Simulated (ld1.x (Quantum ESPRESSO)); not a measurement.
Building the TM potential for At (Z = 85) (PBEsol, non-relativistic).

ld1.x (Quantum ESPRESSO) 7.5 input, shortened:

```
&input
   title='At', zed=85., rel=0, dft='PBESOL', iswitch=3,
   config='[Xe] 4f14 5d10 6s1 6p6'
 /
 &inputp
   pseudotype=2, tm=.true., lloc=0,
   nlcc=.false.
 /
2
6P  2  1   6.00   0.00  1.75  1.75  0.0
6S  1  0   1.00   0.00  1.50  1.50  0.0
 &test
   configts(1)='6s1 6p6'
 /
```

All-electron outer shells of the reference configuration (PBEsol, non-relativistic, ld1.x):

```
shell  level (eV)  outermost node (bohr)  outermost maximum (bohr)
   5p     -110.57                   0.48                      0.86
   5d      -45.62                   0.49                      0.96
   6s      -15.62                   1.04                      1.93
   6p       -7.25                   1.12                      2.21
```

Task: Estimate the cutoffs (Ry, on a coarse ladder) from which the occupation-weighted sum of valence levels, in a spherical-Bessel basis at the reference potential, stays within 10 and 1 mRy of its value at 400 Ry.

Result: 70 Ry and 160 Ry.

Task: What does a ghost test show?

Result: Ghost state, extra bound levels that the all-electron valence spectrum of the same l lacks: p at -206.2 eV. A true bound ghost makes a file unfit for plane-wave use. The logarithmic derivative shows an extra or strongly shifted pseudo pole above the reference energy (s near 0.42 Ry).

Task: Which valence shell sets the plane-wave cutoff?

Result: 6s: its level needs 140 Ry to come within 1 mRy, against 45 Ry for 6p.

Task: Tests: 6s2 6p5; 6s2 6p4; 6s2 6p3; 6s2 6p5.3; 6s2 6p4.5; 6s2 6p1; 6s1 6p5. Which has the largest error in its energy relative to the reference configuration, and how large is it?

Result: 6s2 6p1, with +227 meV (all-electron minus pseudo) on +84.83 eV.

The calculation behind this took 11 s (wall time) on one thread (processor not recorded).
